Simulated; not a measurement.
Reactions of C$_{2}$H$_{5}$BClF, SMILES `CCB(F)Cl`.

Isolated molecules relaxed with PBE0-D4/def2-TZVP; ΔE leaves out vibrations. CCSD(T)/CBS is the MP2 limit (def2-TZVPP, def2-QZVPP) plus CCSD(T) − MP2 in def2-TZVPP, frozen cores. def2 core potentials past Kr. For Ag, Br outer-core shells are correlated without core-valence functions, which leaves a few kJ/mol of doubt a bond. Scalar relativity is left out up to krypton. One conformer a species, not always the lowest.

(1) Order these by ΔE at CCSD(T)/CBS, lowest first. (An estimate is asked.)
A. `CCB(F)Cl` + `[CH3][Al]([Br])[Br]` → `CCB(C)F` + `[Cl][Al]([Br])[Br]`
B. `CCB(F)Cl` + `[Br][Ag]` → `CCB(Cl)Br` + `[F][Ag]`
C. `CCB(F)Cl` + `CCCCNC(C)C` → `CC(C)NB(F)Cl` + `CCCCCC`
D. `CCB(F)Cl` + `COBCl` → `COBB(F)Cl` + `CCCl`

Largest T1 diagnostic: 0.023, for `[F][Ag]`.

Results:

(1) C (-35.6 kcal/mol), A (-14.3 kcal/mol), D (+42.5 kcal/mol), B (+50.6 kcal/mol).

Wall times of runs on species here: PBE0-D4/def2-TZVP vibrational analysis (10 runs), 5.5 s to 5 min each. They ran on 2 to 4 threads of various Arm Neoverse and Intel Xeon processors (where recorded). Some shared hosts; development build.
